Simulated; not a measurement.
Ru(C5H4Me)(CO)2(SiCl3) (C8H7Cl3O2RuSi), 22 atoms. Hardware: 4 threads of Arm Neoverse V2 on a shared host.

In the def2 sets Ru takes a core potential; there is no spin–orbit coupling. Correlated methods freeze 30 core orbitals; core or outer-core shells of Ru are correlated, in sets that lack core-valence functions.

Problem. How many basis functions does each of these runs have, and roughly what does it cost? PBE0-D4/def2-SVP, charge 0 triplet, energy, from earlier orbitals; r2SCAN-D4/def2-SVP, charge 0 singlet, energy, from earlier orbitals; PBE0-D4/def2-SVP, charge 0 triplet, energy with a search over starts; PBE-D4/def2-SVP, charge 0 triplet, energy, from earlier orbitals; r2SCAN-D4/def2-SVP, charge 1 doublet at the geometry of the charge 0 singlet, energy, from earlier orbitals; PBE0-D4/def2-SVP, charge 1 doublet at the geometry of the charge 0 singlet, energy; MP2/def2-SVP, charge 0 triplet, energy, from earlier orbitals; PBE-D4/def2-SVP, charge 0 singlet, energy and forces, from earlier orbitals; r2SCAN-D4/def2-SVP, charge 0 triplet, energy, from earlier orbitals; PBE-D4/def2-SVP, charge 1 doublet at the geometry of the charge 0 singlet, energy, from earlier orbitals; RPA@PBE/def2-SVP, charge 0 singlet, energy, from earlier orbitals; MP2/def2-SVP, charge 0 singlet, energy, from earlier orbitals.

Solution. Other jobs shared the machine, so times can vary by a factor of up to 3. A dash marks memory too small to be measured apart from the calling script's.

```csv
run,functions,fitting or Cholesky vectors,wall time,peak host memory (GiB)
"PBE-D4/def2-SVP, charge 0 singlet, energy and forces, from earlier orbitals",278,3036,12 s,–
"PBE-D4/def2-SVP, charge 0 triplet, energy, from earlier orbitals",278,3036,19 s,0.79
"PBE-D4/def2-SVP, charge 1 doublet at the geometry of the charge 0 singlet, energy, from earlier orbitals",278,3036,19 s,0.79
"MP2/def2-SVP, charge 0 singlet, energy, from earlier orbitals",278,2758,20 s,1.3
"PBE0-D4/def2-SVP, charge 0 triplet, energy, from earlier orbitals",278,2758,23 s,1.9
"r2SCAN-D4/def2-SVP, charge 0 singlet, energy, from earlier orbitals",278,3036,23 s,0.76
"RPA@PBE/def2-SVP, charge 0 singlet, energy, from earlier orbitals",278,2758,29 s,1.3
"PBE0-D4/def2-SVP, charge 1 doublet at the geometry of the charge 0 singlet, energy",278,2758,44 s,2
"r2SCAN-D4/def2-SVP, charge 0 triplet, energy, from earlier orbitals",278,3036,47 s,0.99
"MP2/def2-SVP, charge 0 triplet, energy, from earlier orbitals",278,2758,48 s,1.6
"PBE0-D4/def2-SVP, charge 0 triplet, energy with a search over starts",278,2758,49 s,1.9
"r2SCAN-D4/def2-SVP, charge 1 doublet at the geometry of the charge 0 singlet, energy, from earlier orbitals",278,3036,51 s,0.99
```
